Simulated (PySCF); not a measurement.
Dipole moment and polarisability of Cu(acnac)(PH3)

Cu(acnac)(PH3), C₅H₁₁CuNOP (singlet state).
Structure used (PBE0-D3(BJ)/def2-SVP), in Å, numbered top down from 1:
```xyz
20
C5H11CuNOP angstrom
Cu    -0.848   -1.495    0.005
O      1.090   -1.100   -0.007
C      1.530    0.085   -0.004
C      3.035    0.213   -0.015
C      0.761    1.262    0.010
C     -0.650    1.355    0.019
C     -1.252    2.740    0.021
N     -1.471    0.325    0.020
H      3.383    1.254   -0.019
H      3.445   -0.304    0.866
H      3.433   -0.308   -0.900
H      1.308    2.205    0.011
H     -0.489    3.528    0.053
H     -1.916    2.863    0.892
H     -1.865    2.887   -0.882
H     -2.444    0.618    0.024
P     -1.593   -3.520    0.002
H     -2.437   -3.965   -1.053
H     -2.426   -3.973    1.063
H     -0.732   -4.655   -0.007
```

Level: CAM-B3LYP/def2-SVPD (PySCF), static field, nuclei fixed, core orbitals frozen in the response. The polarisability tensor in these axes (au):

```
x   143.31   6.26  -0.34
y     6.26 153.52   0.22
z    -0.34   0.22  85.20
```

Question: Give the principal values, the mean and the anisotropy Δα = √{½[(α1 − α2)² + (α2 − α3)² + (α1 − α3)²]}.

Answer: Principal values 85.19, 140.34 and 156.50 au; mean 127.34 au = 18.87 Å³ = 21.00 × 10⁻⁴⁰ C²·m²/J; Δα = 64.76 au (51 % of the mean).

Question: What is the dipole moment, and where does it point?

Answer: (-2.60, -1.24, 0.00) D, 2.88 D in size, pointing from the negative to the positive side. Measured along this direction, the outermost atoms are H9 at the negative end and H18 and H19 at the positive end.

Question: Refractivity n − 1 of an ideal gas of it at 298.15 K and 1 atm, from the electronic α?

Answer: N = p/kT = 2.4615 × 10¹⁹ cm⁻³, so n − 1 = 2π × N × 18.87 × 10⁻²⁴ cm³ = 2919 × 10⁻⁶ at long wavelengths.

Question: Along which axes do the principal values lie, and how far do the nuclei extend along each?

Answer: Largest value along (0.43, 0.90, 0.00), where the nuclei span 7.61 Å; middle along (0.90, -0.43, -0.01), 6.20 Å; least along (0.01, 0.00, 1.00), 2.12 Å. The response follows the extents in order.

Question: Rayleigh depolarisation ratio (linearly polarised light, static tensor)?

Answer: ρ = 3Δα²/(45ᾱ² + 4Δα²) = 12579.8/(729745 + 16773.0) = 0.0169.

Isolated species at its PBE0-D3(BJ)/def2-SVP geometry, gas phase.

The run behind these numbers computed excited states as well. On 2 threads of an AMD EPYC 9R45, shared host with 96 logical CPUs at a one-minute load of 47, this took 67 s wall, 2.6 min CPU (grids of density and orbitals included) and 2.0 GiB of memory at its peak.
